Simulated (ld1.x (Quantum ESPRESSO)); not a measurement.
## astatine (At): one change to a TM potential, before and after

- Element: At (Z = 85)
- Generator: ld1.x (Quantum ESPRESSO) 7.5
- Type: norm-conserving Troullier–Martins (Kleinman–Bylander form)
- Functional: PBE
- Relativity: scalar-relativistic
- Frozen core: [Xe] 4f14 5d10
- Valence charge: 7
- Reference configuration: 6s2 6p5
- Partial waves: 6s (bound): rc 1.85 bohr; 6p (bound): rc 1.85 bohr; 6d channel at -0.1 Ry: rc 1.65 bohr
- Local potential: all-electron potential smoothed inside 1.40 bohr (lloc = -1)
- Core correction: none

Change: local potential all-electron potential smoothed inside 2.00 bohr (lloc = -1).

Cutoffs: the cutoffs (Ry, on a coarse ladder) from which the occupation-weighted sum of valence levels, in a spherical-Bessel basis at the reference potential, stays within 10 and 1 mRy of its value at 400 Ry; they do not see the model core or the augmentation charge, which bear on the density cutoff. Errors are all-electron minus pseudo energies relative to the spin-unpolarised reference configuration.

Problem. What does the change do?

Solution. The potential gets neither clearly harder nor softer (35 Ry and 70 Ry → 35 Ry and 70 Ry); the bound ghosts move from d, p, s to d, s; of the 7 tests that both files solve, the error grows in 5 and shrinks in 2 by more than 15 % and 0.3 meV (median size 8.8 → 27.5 meV). In the separable form a ghost depends on how the local part lies against the semilocal potential of the channel, so the choice of the local part can create or remove one.

| quantity | base | changed |
| --- | --- | --- |
| cutoff, loose | 35 Ry | 35 Ry |
| cutoff, tight | 70 Ry | 70 Ry |
| loose cutoff by channel (10 mRy a level) | s 25 Ry, p 25 Ry | s 18 Ry, p 12 Ry |
| bound ghosts | s, d, p | d, s |
| error for 6s2 6p4, meV [ΔE 10.48 eV] | -8.8 | +0.4 |
| error for 6s2 6p3, meV [ΔE 29.19 eV] | -36 | +74 |
| error for 6s2 6p2, meV [ΔE 56.81 eV] | -87 | +352 |
| error for 6s1 6p5, meV [ΔE 24.02 eV] | -9.4 | +71 |
| error for 6s2 6p4.5, meV [ΔE 4.27 eV] | -2.8 | -0.9 |
| error for 6s2 6p5.3, meV [ΔE -1.68 eV] | +0.6 | +1.1 |
| error for 6s1 6p6, meV [ΔE 12.87 eV] | +5.2 | +28 |

 A true bound ghost makes a file unfit for plane-wave use even where its test errors are small: the radial tests pick states by their node count and pass the ghost by.

Time and hardware: of two timed runs behind this, the shorter needed 2.2 s of wall time and the longer 3 s, on one thread (processor not recorded).
